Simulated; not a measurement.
Calculated with an electronic-structure code (gas phase, PBE0-D4/def2-TZVP geometries, no zero-point term in ΔE). CCSD(T)/CBS adds triple-zeta CCSD(T) − MP2 to the extrapolated MP2 energy (def2 sets, frozen cores). This one scheme is used for every species. DFT in def2-TZVPP. Elements past krypton have def2 core potentials. For Sb outer-core shells are correlated without core-valence functions, which leaves a few kJ/mol of doubt a bond. Each species was taken in one conformer, which may not be the lowest.

Consider the ligand exchange at the Sb–O bond: `C#C[O][SbH2]` + `C=C=N` → `C=C=[N][SbH2]` + `C#CO`.

```json
{"level": "LDA (SPW92)", "ΔE (kJ/mol)": "12.5", "difference from CCSD(T)/CBS": "0.7"}
{"level": "PBE-D4", "ΔE (kJ/mol)": "13.9", "difference from CCSD(T)/CBS": "2.1"}
{"level": "r2SCAN-D4", "ΔE (kJ/mol)": "15.2", "difference from CCSD(T)/CBS": "3.4"}
{"level": "PBE0-D4", "ΔE (kJ/mol)": "10.5", "difference from CCSD(T)/CBS": "-1.3"}
{"level": "r2SCANh-D4", "ΔE (kJ/mol)": "13.6", "difference from CCSD(T)/CBS": "1.8"}
{"level": "CAM-B3LYP-D4", "ΔE (kJ/mol)": "16.2", "difference from CCSD(T)/CBS": "4.4"}
{"level": "PBE-QIDH", "ΔE (kJ/mol)": "7.4", "difference from CCSD(T)/CBS": "-4.4"}
{"level": "BLYP", "ΔE (kJ/mol)": "18.8", "difference from CCSD(T)/CBS": "7.0"}
{"level": "BHLYP", "ΔE (kJ/mol)": "14.0", "difference from CCSD(T)/CBS": "2.2"}
{"level": "LC-ωPBE", "ΔE (kJ/mol)": "13.3", "difference from CCSD(T)/CBS": "1.5"}
{"level": "RPA@PBE/def2-TZVPP", "ΔE (kJ/mol)": "11.3", "difference from CCSD(T)/CBS": "-0.5"}
{"level": "CCSD(T)/def2-SVP", "ΔE (kJ/mol)": "11.9", "difference from CCSD(T)/CBS": "0.1"}
{"level": "SCS-MP2/def2-QZVPP", "ΔE (kJ/mol)": "9.8", "difference from CCSD(T)/CBS": "-2.0"}
{"level": "HF/CBS(def2)", "ΔE (kJ/mol)": "13.9", "difference from CCSD(T)/CBS": "2.1"}
{"level": "MP2/CBS(def2)", "ΔE (kJ/mol)": "7.1", "difference from CCSD(T)/CBS": "-4.7"}
{"level": "CCSD/CBS(def2)", "ΔE (kJ/mol)": "12.3", "difference from CCSD(T)/CBS": "0.5"}
{"level": "CCSD(T)/CBS", "ΔE (kJ/mol)": "11.8", "difference from CCSD(T)/CBS": "0"}
```

Largest T1 diagnostic among the species: 0.015.

From PBE to PBE0 (25 % exact exchange), in def2-TZVPP and without D4, ΔE moves by −3.5 kJ/mol. Leaving LDA and LC-ωPBE aside and taking each functional with its dispersion term where it has one, the values, not all of them listed here, spread over 11.9 kJ/mol, from PBE-QIDH to B97M-V.

CCSD(T)/CBS has its own doubt, a few kJ/mol and more with outer-core shells, so smaller differences from it don't rank the levels.

Wall times of runs on species here (5 to 8 atoms): LC-wPBE/def2-TZVPP single point (4 runs), 0.55 to 2.4 s each; CAM-B3LYP-D4/def2-TZVPP single point (4 runs), 0.55 to 2.7 s each; B3LYP-D4/def2-TZVPP single point (4 runs), 0.65 to 3.7 s each; B97M-V/def2-TZVPP single point (4 runs), 1.4 to 7 s each; PBE0-D4/def2-TZVP relaxation (4 runs), 3.5 to 78 s each; PBE0-D4/def2-TZVP vibrational analysis (4 runs), 10 s to 1.8 min each. They ran on 2 to 4 threads of various AMD EPYC, Arm Neoverse and Intel Xeon processors. The hosts were shared with other jobs. The program was a development build.
